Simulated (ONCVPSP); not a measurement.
potassium: ONCV pseudisation with LDA (Perdew-Wang 92), scalar-relativistic reference atom.

potassium (K), optimised norm-conserving Vanderbilt (ONCV), made with ONCVPSP 4.0.1 (LDA (Perdew-Wang 92), scalar-relativistic). Core [Ne] 3s2, reference 3p6 3d1. Waves: s scattering state at 0.24 Ha: rc 4.10 bohr, ncon 4, nbas 8, qcut 1.4 1/bohr, 2 projectors, debl 0.25 Ha; 3p: rc 1.40 bohr, ncon 4, nbas 8, qcut 5.6 1/bohr, 1 projector; 3d: rc 4.00 bohr, ncon 4, nbas 7, qcut 2.4 1/bohr, 2 projectors, debl 2.9 Ha. Local part: polynomial inside 1.10 bohr (lpopt 4, dvloc0 3 Ha). Core correction: polynomial model core, fcfact 0.35.

In the s channel the program set the typed energies aside and used 0.050, 0.300 Ha.

Results:

```json
{"Cutoffs needed": "12 Ha and 20 Ha (the cutoffs (Ha) at which the residual kinetic energy of the hardest occupied pseudo-wave falls to 1 and 0.1 mHa per electron)", "Ghost test": "ghosts flagged at negative energy: s at -9.6 eV (a further GHOST(-) flag falls on a real empty level of the atom); GHOST(+) flagged for d at 78.0 eV; a true bound ghost makes a file unfit for plane-wave use", "Largest excitation error": "+16 meV (all-electron minus pseudo) for 3p6 3d0, out of 4 test configurations", "rms error of d²Exc/dni dnj": "5.20 mHa without and 1.08 mHa with the model core"}
```

Generation and tests took about 3.2 s on one core of a shared server CPU.
